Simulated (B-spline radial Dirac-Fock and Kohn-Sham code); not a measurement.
## Ionisation of each subshell: Ag³⁺

System: Ag³⁺ in the configuration [Kr] 4d8, inside a Watson sphere of charge -3 and radius 3 Å (a model of the Madelung potential; inside it an electron's potential energy is raised by 14.4 eV); nuclear rms radius 4.5454 fm (A = 107).

The run's input, task.json:

```json
{"items": [{
  "Z": 47,
  "q": 3,
  "cfg": [[1, 0, 2], [2, 0, 2], [2, 1, 6], [3, 0, 2], [3, 1, 6], [3, 2, 10], [4, 0, 2], [4, 1, 6], [4, 2, 8]],
  "A": 107,
  "rrms": 4.5454,
  "watson": [-3, 3.0],
  "do": ["binding"]
}]}
```

Command: `python xray_run.py task.json out`

These are calculated numbers from a radial finite-basis atomic code; the model is multi-electron Dirac-Fock with separately optimised hole states, Breit and Lamb-shift corrections added in first order. Correlation and solid-state effects are left out. Energies are counted from the vacuum level. Subshells whose hole state is unreliable or did not converge are left out.

All terms are in eV, carry their sign (relaxation lowers the binding energy) and add up to the binding energy; ⟨r⟩ is the mean radius of the orbital in the initial state.

```tsv
subshell	−ε (Koopmans)	relaxation	Gaunt	retardation	QED	binding energy	⟨r⟩ (bohr)
K	25690.2	-61.49	-56.52	4.38	-26.30	25550.3	0.031
L1	3889.7	-31.97	-4.92	0.26	-3.18	3849.9	0.134
L2	3605.0	-35.19	-8.92	0.99	0.27	3562.1	0.114
L3	3428.8	-34.19	-6.39	1.15	-0.08	3389.3	0.119
M1	770.9	-12.41	-0.64	0.02	-0.62	757.2	0.366
M2	656.4	-12.78	-1.28	0.13	0.05	642.5	0.359
M3	624.3	-12.38	-0.82	0.17	-0.01	611.2	0.369
N1	140.7	-2.96	-0.09	0.00	-0.11	137.6	0.912
N2	102.1	-2.62	-0.18	0.02	0.01	99.32	0.973
N3	96.63	-2.45	-0.10	0.02	0.00	94.10	1.000
N4,5	37.19	-1.58	0.01	0.00	0.01	35.62	1.248
```

For the deepest level, K (1s), the Breit terms make up -0.204 % of the binding energy, QED -0.103 % and orbital relaxation -0.241 %.

Spin-orbit splittings: 2p 172.9 eV, 3p 31.28 eV, 4p 5.22 eV.
